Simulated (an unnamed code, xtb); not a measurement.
**Isomers of C3H5BrCl2 in order of energy**

8 gas-phase structures of C3H5BrCl2, from a drawn sample of its isomers (lower ones may exist). Each was relaxed with GFN2-xTB; where two conformers were screened, the lower at r2SCAN-D4/def2-SVP is listed:

A. `CC(Cl)(Cl)CBr`, a singlet
B. `C[C@H](Br)C(Cl)Cl`, a singlet
C. `C[C@](Cl)(Br)CCl`, a singlet
D. `ClC(Cl)CCBr`, a singlet
E. `CCC(Cl)(Cl)Br`, a singlet
F. `ClCC[C@H](Cl)Br`, a singlet
G. `C[C@@H](Cl)[C@H](Cl)Br`, a singlet
H. `C[C@@H](Cl)[C@@H](Cl)Br`, a singlet

Problem. Estimate their order in r2SCAN-D4/def2-SVP energy at these geometries, lowest first.

Solution. Calculated order at r2SCAN-D4/def2-SVP: A (0.0), C (0.5), B (1.2), H (1.7), G (2.0), D (2.5), F (4.2), E (5.9) kcal/mol. Less than 1 kcal/mol parts A and C; C and B; B and H; H and G; G and D, so the order within those pairs means little.

Energies above the lowest of each column, in kcal/mol; the last columns are at B3LYP/def2-SVP geometries and were run for some of them only (a dash: not run or not comparable):

```json
{"structure": "A", "GFN2-xTB": "0.0", "HF/STO-3G": "0.7", "r2SCAN-D4/def2-SVP": "0.0", "B3LYP/def2-SVP": "0.0", "CCSD(T)/def2-SVP + ΔMP2/def2-TZVPP": "0.0"}
{"structure": "C", "GFN2-xTB": "3.0", "HF/STO-3G": "2.1", "r2SCAN-D4/def2-SVP": "0.5", "B3LYP/def2-SVP": "0.8", "CCSD(T)/def2-SVP + ΔMP2/def2-TZVPP": "0.6"}
{"structure": "B", "GFN2-xTB": "3.7", "HF/STO-3G": "3.3", "r2SCAN-D4/def2-SVP": "1.2", "B3LYP/def2-SVP": "0.6", "CCSD(T)/def2-SVP + ΔMP2/def2-TZVPP": "1.2"}
{"structure": "H", "GFN2-xTB": "4.2", "HF/STO-3G": "1.4", "r2SCAN-D4/def2-SVP": "1.7", "B3LYP/def2-SVP": "1.1", "CCSD(T)/def2-SVP + ΔMP2/def2-TZVPP": "1.6"}
{"structure": "G", "GFN2-xTB": "4.7", "HF/STO-3G": "0.8", "r2SCAN-D4/def2-SVP": "2.0", "B3LYP/def2-SVP": "1.3", "CCSD(T)/def2-SVP + ΔMP2/def2-TZVPP": "–"}
{"structure": "D", "GFN2-xTB": "4.0", "HF/STO-3G": "1.2", "r2SCAN-D4/def2-SVP": "2.5", "B3LYP/def2-SVP": "0.4", "CCSD(T)/def2-SVP + ΔMP2/def2-TZVPP": "2.1"}
{"structure": "F", "GFN2-xTB": "6.7", "HF/STO-3G": "0.0", "r2SCAN-D4/def2-SVP": "4.2", "B3LYP/def2-SVP": "–", "CCSD(T)/def2-SVP + ΔMP2/def2-TZVPP": "–"}
{"structure": "E", "GFN2-xTB": "5.1", "HF/STO-3G": "6.6", "r2SCAN-D4/def2-SVP": "5.9", "B3LYP/def2-SVP": "–", "CCSD(T)/def2-SVP + ΔMP2/def2-TZVPP": "–"}
```

CCSD(T)/def2-SVP + ΔMP2/def2-TZVPP puts A lowest of those it was run on, with C within 1 kcal/mol; HF/STO-3G picks F. Flexible structures stand in one conformer each, not always the lowest. Frequencies (GFN2-xTB) were run for A, B, C, D, H alone. ΔMP2 is the change of the MP2 energy from the smaller to the larger basis.

Over these structures GFN2-xTB departs from r2SCAN-D4/def2-SVP by 1.1 kcal/mol on average once a common shift is removed. The r2SCAN-D4/def2-SVP energy: about 2.1 s on a shared host (unnamed code).

Hardware for the timed run behind this: 4 threads of Arm Neoverse V1. The machine was shared, and the unnamed code was a development build.
